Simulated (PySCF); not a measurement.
C7H12OSSi.
Numbering: `[CH3:1][CH2:2][C:3]1=[C:4]([S:5][CH3:6])[SiH2:7][CH:8]=[CH:9][O:10]1`

Geometry (GFN2-xTB, Å), atoms numbered from 1 in this order:
```xyz
22
C7H12OSSi angstrom
C     -1.7074   -1.1336   -2.0778
C     -1.8777   -0.8858   -0.5784
C     -0.5425   -0.7493    0.1002
C      0.1542    0.3980    0.1880
S     -0.5374    1.8318   -0.5951
C      0.0877    3.1735    0.4579
Si     1.8656    0.4783    0.9519
C      2.0471   -1.3255    1.3604
C      1.0645   -2.1951    1.1282
O     -0.1389   -1.9632    0.5757
H     -1.1921   -0.2940   -2.5379
H     -2.6789   -1.2480   -2.5519
H     -1.1277   -2.0379   -2.2494
H     -2.4074   -1.7262   -0.1263
H     -2.4535    0.0287   -0.4276
H     -0.3935    4.0797    0.1031
H      1.1650    3.2594    0.3590
H     -0.1906    2.9831    1.4891
H      2.8557    0.9845   -0.0097
H      1.9025    1.3182    2.1617
H      2.9546   -1.7074    1.7975
H      1.1402   -3.2498    1.3732
```

NICS is the negative of the GIAO shielding at a point without a nucleus: at the ring centre (0) and 1 Å above and below it (1); zz is the component along the ring normal. Level: GIAO PBE0/pcSseg-1 (PySCF, non-relativistic, gas phase) on the GFN2-xTB geometry, one conformer.

Ring bond lengths (Å), with Mayer bond orders in brackets: C3–C4 1.345 (1.73), C4–Si7 1.876 (0.80), Si7–C8 1.858 (0.91), C8–C9 1.333 (1.82), C9–O10 1.344 (1.05), O10–C3 1.365 (0.97).

Task: Give the NICS values of each ring in ppm.

Result: 
```
               ring                                                            type  NICS(0)  NICS(1), two faces  NICS(1)zz, two faces  rms pucker (Å)  centre to ring atoms, mean (Å)
C3–C4–Si7–C8–C9–O10  6-membered ring with O and Si; formal bonds 2 double, 4 single     -0.7         -2.5 / -1.8             0.2 / 0.8            0.02                            1.51
```

Task: What do they say, and how far can they be read as aromaticity?

Result: 
- C3–C4–Si7–C8–C9–O10: mean NICS(1)zz 0.5 ppm, near zero. Si7 has four or more neighbours, so the value isn't read as a sign of a π ring current.

Run time: the PBE0/pcSseg-1 NMR shielding run behind this (22 atoms in its input) took 49 s on one thread of Intel Xeon 6975P-C, with a peak memory of 1.1 GiB. The host was shared with other jobs.
